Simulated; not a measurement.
Problem. Cf XCI, 8 electrons, occupied as [He] 2s2 2p4 (the NIST ground configuration). Method: non-relativistic Kohn-Sham, r2SCAN, spin-polarised, spherical densities, point nucleus; open shells are filled with parallel spins first (spin-orbit coupling, left out, can overturn this in heavy ions); meta-GGA in the generalised Kohn-Sham scheme; relativity is left out, which matters for an element this heavy; computed with a radial shooting solver on a logarithmic mesh with Libxc functionals. Some entries of the table are withheld. Estimate them.

orbital,occ.,eigenvalue (eV),r(max) (bohr),<r^2> (bohr^2)
1s up,1,-124984.2,0.01024,0.0003169
1s down,1,-124925.2,0.01024,0.0003166
2s up,1,(1),0.05459,0.004623
2s down,1,(2),0.05464,0.004635
2p up,3,(3),0.04211,0.003365
2p down,1,(4),0.04217,0.003378

Solution. 
(1) 2s up eigenvalue (eV): -29547.91
(2) 2s down eigenvalue (eV): -29468.96
(3) 2p up eigenvalue (eV): -29152.56
(4) 2p down eigenvalue (eV): -29043.94

Time and hardware: the calculation behind this needed 0.05 s of wall time on one thread (processor not recorded).
